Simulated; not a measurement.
The numbers below are computed, except where a source is named.
Numerical settings for the francium ion Fr2+, [Hg] 6p5. Level of theory: scalar-relativistic Kohn-Sham, BLYP, spin-polarised, spherical densities, finite nucleus; open shells are filled with parallel spins first (spin-orbit coupling, left out, can overturn this in heavy ions); Fermi nuclear charge, rms radius 5.6951 fm (a radial shooting solver on a logarithmic mesh with Libxc functionals). The defaults (mesh step 0.008 in ln r, mesh end at 40 bohr or more with all orbitals vanishing there, Anderson mixing 0.5 over 9 steps, residual threshold near 1e-9 with the energy settled to 1e-9 hartree or 1e-11 of itself, here a cap of 67 iterations) give E = -24248.610 hartree and 6p at -26.293 eV in 15 iterations. Times are rough (one thread of a shared host). Changes against that run (0 stands for a change within the tolerance of the run):

setting                    iterations  converged  E (mhartree)  e(6p) (meV)  CPU (s)
mesh step in ln r 0.003            17        yes             0            0      1.1
mesh step in ln r 0.005            15        yes             0            0     0.61
mesh step in ln r 0.03             15        yes       +0.0143            0     0.13
mesh end (bohr) 3                  14        yes     +1.75e+03    +1.49e+04     0.34
mesh end (bohr) 20                 15        yes             0            0     0.38
residual threshold 1e-13           50        yes             0            0     0.73
residual threshold 0.1             10        yes             0      +0.0698      0.3
mixing 0.2                         18        yes             0            0     0.46
linear mixing, mixing 0.2          67         no             0            0      1.4
linear mixing, mixing 1            67         no     +3.56e+05    -5.98e+05      3.8
mixing history 3                   17        yes             0            0     0.41
iteration cap 2                     2         no     +2.46e+03    -1.36e+04     0.08

Settings that end as converged yet miss the energy by more than 1 mhartree: mesh end (bohr) 3 (+1.75 hartree). A mesh that ends early acts as a hard wall.

Hardware for the timed runs behind this: one thread of Arm Neoverse N1. The machines were shared with other jobs.
